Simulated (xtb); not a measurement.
Intended: H5O4Si (SMILES O[Si](O)(O)[OH2+]), charge +1, singlet, geometry from GFN2-xTB, xtb 6.7.1 with GFN2-xTB.

Input for xtb:
```
$ xtb mol.xyz --gfn 2 --chrg 1 --uhf 0 --json

# file mol.xyz
11

O     0.42300775   -0.34215206    1.57256308
Si    0.20866731   -0.06562924    0.02728980
O     0.05846469   -1.24648912   -1.02696932
O     0.88574575    1.28293584   -0.46060890
O    -1.56857171    0.38716528   -0.10415051
H     0.19299341   -1.12049991    2.07780759
H     0.74771201   -1.73532224   -1.47075513
H     1.58940578    1.76807453   -0.03392037
H    -1.81823817    1.30180993    0.09082315
H    -2.02238704    0.05306761   -0.89268722
```

It wrote (shortened):

```
########################################################################
[ERROR] Program stopped due to fatal error
-2- reading geometry input 'mol.xyz' failed
-1- Error: Atom number missmatch in xyz file
 --> mol.xyz:1:1-2
  |
1 | 11
  | ^^ found 10 atoms in input
  |
########################################################################
```

### Question
What went wrong, and how is it mended?

### Answer
The first line of the XYZ file counts one atom too many. The program stops before any SCF cycle: `-1- Error: Atom number missmatch in xyz file`. Mend: give the true count.
```diff
 # file mol.xyz
-11
+10
```
The mended run converges to -20.27908 Eh.
